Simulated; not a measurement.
The thorium ion Th+, 89 electrons, occupied as [Rn] 7s2 7p1 (not the ground configuration).

Calculated with a radial shooting solver on a logarithmic mesh with Libxc functionals: Dirac Kohn-Sham, PBE, spin-unpolarised, spherical densities, point nucleus; open shells are shared between the two j in proportion to 2j + 1.

Energy parts (hartree):
part                       energy
total                 -26536.1522
kinetic                32189.4323
electron-nucleus      -68162.0863
Hartree                 9895.6829
exchange-correlation    -459.1810

Orbitals (lengths in bohr, moments of r in powers of bohr; r(max) is where P^2 peaks):
orbital      occ.  eigenvalue (hartree)      <r>    r(max)      <r^2>
1s1/2           2             -4036.076  0.01409  0.008434  0.0002780
2s1/2           2             -747.8791  0.05842   0.05016   0.004113
2p1/2           2             -720.4713  0.04745   0.03601   0.002849
2p3/2           4             -594.2420  0.05741   0.04469   0.004017
3s1/2           2             -187.6775   0.1520    0.1414    0.02660
3p1/2           2             -175.2705   0.1430    0.1311    0.02397
3p3/2           4             -146.3572   0.1610    0.1484    0.03013
3d3/2           4             -126.6284   0.1390    0.1144    0.02268
3d5/2           6             -120.6993   0.1443    0.1190    0.02432
4s1/2           2             -47.46138   0.3314    0.3154     0.1241
4p1/2           2             -41.91809   0.3303    0.3116     0.1243
4p3/2           4             -34.46658   0.3663    0.3455     0.1525
4d3/2           4             -25.61331   0.3643    0.3337     0.1530
4d5/2           6             -24.23598   0.3753    0.3436     0.1621
4f5/2           6             -12.62493   0.3676    0.2942     0.1589
4f7/2           8             -12.27381   0.3731    0.2986     0.1635
5s1/2           2             -10.74082   0.6979    0.6607     0.5445
5p1/2           2              -8.63371   0.7288    0.6820     0.5964
5p3/2           4              -6.92685   0.8077    0.7537     0.7322
5d3/2           4              -3.85143   0.9134    0.8215     0.9476
5d5/2           6              -3.60028   0.9417    0.8454      1.007
6s1/2           2              -2.04908    1.528     1.412      2.603
6p1/2           2              -1.43545    1.699     1.541      3.233
6p3/2           4              -1.13701    1.907     1.720      4.076
7s1/2           2              -0.41855    3.619     3.298      14.57
7p1/2    0.333333              -0.28489    4.282     3.865      20.45
7p3/2    0.666667              -0.24282    4.745     4.288      25.10

The highest occupied level is 7p3/2 at -6.608 eV. The density falls to 0.001 e/bohr^3 at r = 5.44 bohr.

The run behind this took 0.23 s of wall time on one thread (processor not recorded).
